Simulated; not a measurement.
Basis-set extrapolation for C6H16BN (`CC(C)B(N)C(C)C`) (PBE0-D4/def2-TZVP geometry, frozen core). Multiplicity 1, RHF reference.

```tsv
	def2-TZVPP	def2-QZVPP
HF	-315.835317	-315.850257
MP2 correlation	-1.380586	-1.467172
CCSD(T) correlation	-1.520519	not run
```

Energies in hartree. Use E(X) = E(∞) + A·exp(−7.88·√X) for Hartree–Fock and E(X) = E(∞) + B·X^(−2.97) for correlation, with X = 3 and 4, and add CCSD(T) minus MP2 of the smaller set to the MP2 limit.

What is the CCSD(T) energy at the basis-set limit?

HF limit: -315.850257 + (-0.014940) × 0.13774 = -315.85231. MP2 limit: -1.467172 + (-0.086586) × 0.74074 = -1.53131. Higher-order term: -1.520519 − (-1.380586) = -0.13993. Total: -317.52355 hartree, 440.3 kJ/mol below CCSD(T)/def2-TZVPP.

Wall-clock time of a run on this molecule: PBE0-D4/def2-TZVP relaxation, 28 s. It ran on one NVIDIA H100 GPU, with 4 threads of AMD EPYC 7R13. Shared host and GPU; development build.
